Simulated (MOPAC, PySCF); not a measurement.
C4H6O, SMILES `C(=C)C(C)=O` (C–C–C–O torsion 0°), neutral singlet in the gas phase. 

Z-matrix (Å, degrees):
```
C
O 1 1.2125
C 1 1.4931 2 122.03
C 3 1.3289 1 121.71 2 0.24
H 4 1.0819 3 121.89 1 179.98
H 4 1.0832 5 118.11 3 179.99
H 3 1.0846 4 120.95 5 0.02
C 1 1.5099 2 121.98 3 179.98
H 8 1.0870 1 110.23 2 0.01
H 8 1.0935 9 109.87 1 -121.39
H 8 1.0935 9 109.86 10 -117.22
```
Charge 0, multiplicity 1.

All levels are single points at this geometry (B3LYP-D3(BJ)/def2-TZVP); Pople sets use spherical d functions. Orbital energies aren't observables, and empty levels follow the basis.

```csv
level,HOMO (eV),LUMO (eV),gap (eV),dipole (D),"vertical IE, Delta-SCF (eV)"
PBE-D3(BJ)/def2-TZVP in PySCF,-5.71,-2.68,3.03,2.69,9.34
TPSSh-D3(BJ)/def2-TZVP in PySCF,-6.42,-2.12,4.31,2.75,9.31
B3LYP/3-21G in PySCF,-6.57,-1.30,5.28,2.48,–
B3LYP/6-31G* in PySCF,-6.71,-1.42,5.28,2.65,9.32
HF/6-31G* in PySCF,-10.45,2.80,13.25,3.05,–
PM6 in MOPAC,-10.23,-0.22,10.01,3.11,–
```
